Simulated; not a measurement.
Total energies of Cu(NCMe)(SH) (C₂H₄CuNS) from the program at PBE-D4/def2-TZVPD, gas phase (1 Eh = 27.2114 eV = 2625.5 kJ/mol). The reference geometry is relaxed at PBE-D4/def2-SVP.

Cartesian coordinates in Å:
```
Cu 0.382 -2.068 0.492
N 0.034 -0.353 -0.024
C -0.193 0.748 -0.361
C -0.475 2.107 -0.782
H -0.886 2.109 -1.813
H 0.449 2.720 -0.772
H -1.219 2.577 -0.107
S 0.777 -4.098 1.048
H 1.131 -3.742 2.319
```

| state | geometry | energy (Eh) |
| --- | --- | --- |
| charge 0 singlet | reference | -2171.63855 |
| charge -1 doublet | reference | -2171.63159 |
| charge -1 doublet | relaxed at PBE-D4/def2-SVPD | -2171.65460 |
| free Cu atom (doublet) | – | -1640.24452 |
| free N atom (quartet) | – | -54.53224 |
| free C atom (triplet) | – | -37.79605 |
| free H atom (doublet) | – | -0.49962 |
| free S atom (triplet) | – | -397.93910 |

**Question.** Work out the vertical electron affinity, to the doublet.

**Answer.** E(charge 0 singlet) − E(charge -1 doublet) = -2171.63855 − (-2171.63159) = -0.00696 Eh = -0.19 eV; negative, so the extra electron isn't bound.

**Question.** How much does the charge -1 doublet relax, and what is the adiabatic electron affinity?

**Answer.** Relaxation: -2171.63159 − (-2171.65460) = 0.02301 Eh = 0.63 eV. Adiabatic electron affinity: 0.01605 Eh = 0.44 eV, without zero-point energy. 

**Question.** What is the binding energy per atom against free atoms?

**Answer.** Atoms: 1 × (-1640.24452) + 1 × (-54.53224) + 2 × (-37.79605) + 4 × (-0.49962) + 1 × (-397.93910) = -2170.30644 Eh. Binding: -2170.30644 − (-2171.63855) = 1.33211 Eh = 36.25 eV, or 4.03 eV for each of 9 atoms (no zero-point energy, no counterpoise term).

At PBE-D4/def2-TZVPD the highest occupied level of the charge -1 doublet lies above zero (up to 1.78 eV). By energy differences it is unbound by 0.19 eV (vertical, to the charge 0 singlet, at PBE-D4/def2-TZVPD) and held by the finite basis. At PBE-D4/def2-TZVPD the highest occupied level of the relaxed charge -1 doublet lies above zero (up to 1.22 eV). By energy differences its removal costs 0.44 eV (each at its own geometry, to the charge 0 singlet, at PBE-D4/def2-TZVPD); the vertical value is larger still, so the positive level points to self-interaction error. At PBE-D4/def2-TZVPD the gap within one spin of the charge -1 doublet nearly closes, so an electron or hole may be smeared out by delocalisation error.

Run times: 3 timed runs behind this (PBE-D4/def2-TZVPD single point; inputs of 9 atoms) took 2.9 to 28 s of wall time each, on 4 threads of Arm Neoverse V2. Launch command: `dft run in.yaml --threads 4 --pin off --events-out ev --progress --plain --max-ram 3916MiB`. The hosts were shared, so the times are rough. The program was a development build.
